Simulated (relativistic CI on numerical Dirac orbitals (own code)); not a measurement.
Calculated at this level of theory: Dirac-Coulomb-Breit CI, KLI orbitals optimised for each configuration, model QED, unscaled Slater integrals (own radial code, finite nucleus).

The strongest absorption lines from the ground level of an ion, among the configurations computed and to levels below about 143000 eV (vacuum wavelength in nm, gf): 0.00865 (0.0073), 0.00875 (0.013), 0.00894 (0.027), 0.00898 (0.011), 0.00937 (0.071), 0.00949 (0.033), 0.01082 (0.32), 0.01139 (0.22).

Q: Which ion is it?
A. Bk XCVI
B. Nh CXII
C. Bk XCIV
D. Tl LXXX

A: A. Bk XCVI has 2 electrons and the ground level 1s2 1S_0; the strongest line goes to 1s.2p 1P°_1. The pattern of lines fixes the number of electrons, and along that sequence the line energies rise steadily with the charge (about as its square where n changes within one kind of shell, about linearly where n is kept but much faster in heavy ions where fine structure, which grows about as Z⁴, sets the gap, and irregularly where shells cross), which fixes Z. Configurations outside the model, such as inner-shell arrays, can give stronger lines. At this charge energies of transitions that change n are usually good to better than 1 %, and those within a shell (Δn = 0) to a few per cent.

LS names give the leading component of a level, which can be under half, so a name can repeat, a term be missing and a line seem to break the LS rules.

Cost: a run of the calculation behind this took 1.4 s of wall time on one thread (processor not recorded).
